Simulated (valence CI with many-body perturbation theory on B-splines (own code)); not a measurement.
# Ladder of approximations for Ac LXXXII

Calculated by configuration interaction combined with many-body perturbation theory (CI+MBPT): six valence electrons over a frozen Dirac-Fock core [He], a basis of 9 s, 9 p, 8 d, 6 f, 3 g, 1 h functions for each j, with the one-electron correlation potential Σ1 (screened to all orders), the two-electron term Σ2, the three-electron term Σ3, Breit, model QED; selected single and double excitations, second order for the rest, scaled by the run's own slope (own B-spline code, finite nucleus).

No measured spectrum was set against this ion. As an estimate, large intervals hold to a few tenths of a per cent, small ones and those within an open d or f shell to about a per cent. Among the levels kept, up to 1900 cm⁻¹ of a level comes from second order outside the variational space, and about a tenth of that is noise between levels of different J, which matters for small intervals.

Each rung adds one term. CI alone is the Dirac-Coulomb CI over the frozen core; QED comes last and gives the full result, which names the levels. Energies are above (2s^2 2p1/2^2 2p3/2^2) J=2 on the same rung, in Ry.

Levels are named by their leading jj configuration (3d3/2^4 stands for four electrons in 3d with j = 3/2), which in mixed levels can hold well under half, so a name can repeat and another be missing.

| Level | CI alone | Σ1 | Σ2 | Σ3 | Breit | QED | Full |
| --- | --- | --- | --- | --- | --- | --- | --- |
| (2s^2 2p1/2^2 2p3/2^2) J=0 | 4.8 | 0.00 | +0.03 | 0.00 | +1.13 | 0.00 | 6.0 |
| (2s^2 2p1/2 2p3/2^3) J=1 | 248.7 | +0.03 | +0.01 | -0.01 | -2.48 | +0.18 | 246.4 |
| (2s^2 2p1/2 2p3/2^3) J=2 | 251.0 | +0.03 | +0.01 | -0.01 | -3.52 | +0.18 | 247.7 |
| (2s 2p1/2^2 2p3/2^3) J=2 | 290.0 | -0.01 | -0.03 | -0.03 | -0.72 | -2.38 | 286.8 |
| (2s 2p1/2^2 2p3/2^3) J=1 | 297.7 | -0.01 | -0.04 | -0.04 | -0.27 | -2.39 | 295.0 |
| (2s^2 2p3/2^4) J=0 | 502.2 | +0.06 | +0.04 | -0.02 | -5.16 | +0.34 | 497.4 |
| (2s 2p1/2 2p3/2^4) J=0 | 539.9 | +0.02 | 0.00 | -0.03 | -3.06 | -2.21 | 534.6 |
| (2s 2p1/2 2p3/2^4) J=1 | 543.8 | +0.02 | -0.02 | -0.04 | -3.75 | -2.21 | 537.8 |
| (2p1/2^2 2p3/2^4) J=0 | 590.9 | -0.01 | -0.06 | -0.06 | -0.71 | -4.75 | 585.3 |
| (2s^2 2p1/2^2 2p3/2 3s) J=2 | 917.9 | +0.02 | +0.02 | -0.02 | -1.22 | +0.37 | 917.0 |
| (2s^2 2p1/2^2 2p3/2 3s) J=1 | 918.7 | +0.02 | +0.01 | -0.02 | -1.15 | +0.37 | 917.9 |
| (2s^2 2p1/2^2 2p3/2 3p1/2) J=1 | 929.9 | +0.01 | +0.01 | -0.02 | -0.27 | -0.37 | 929.3 |
| (2s^2 2p1/2^2 2p3/2 3p1/2) J=2 | 930.3 | +0.01 | +0.01 | -0.02 | -0.57 | -0.37 | 929.3 |
| (2s^2 2p1/2^2 2p3/2 3p3/2) J=3 | 1002.0 | +0.02 | +0.02 | -0.02 | -1.51 | -0.31 | 1000.1 |
| (2s^2 2p1/2^2 2p3/2 3p3/2) J=1 | 1001.9 | +0.02 | +0.01 | -0.02 | -1.41 | -0.31 | 1000.2 |
| (2s^2 2p1/2^2 2p3/2 3p3/2) J=2 | 1004.6 | +0.02 | +0.01 | -0.02 | -1.34 | -0.31 | 1003.0 |
| (2s^2 2p1/2^2 2p3/2 3p3/2) J=0 | 1006.7 | +0.02 | +0.03 | -0.02 | -0.90 | -0.31 | 1005.5 |
| (2s^2 2p1/2^2 2p3/2 3d3/2) J=2 | 1013.1 | +0.02 | +0.02 | -0.02 | -1.33 | -0.44 | 1011.3 |
| (2s^2 2p1/2^2 2p3/2 3d3/2) J=3 | 1014.0 | +0.02 | +0.02 | -0.02 | -1.63 | -0.43 | 1012.0 |

The middle columns are the shifts that each term adds.

Task: How does the ionisation energy move along the ladder, and which term matters most?

Result: CI alone 24375, + Σ1 24375, + Σ2 24376, + Σ3 24375, + Breit 24348, + QED 24342 eV. The largest step is Breit, -27 eV. NIST lists 24340 ± 160 eV (theoretical).

The calculation behind this took 4 min on one thread of Intel Xeon at 2.3 GHz. The host was shared with other jobs.
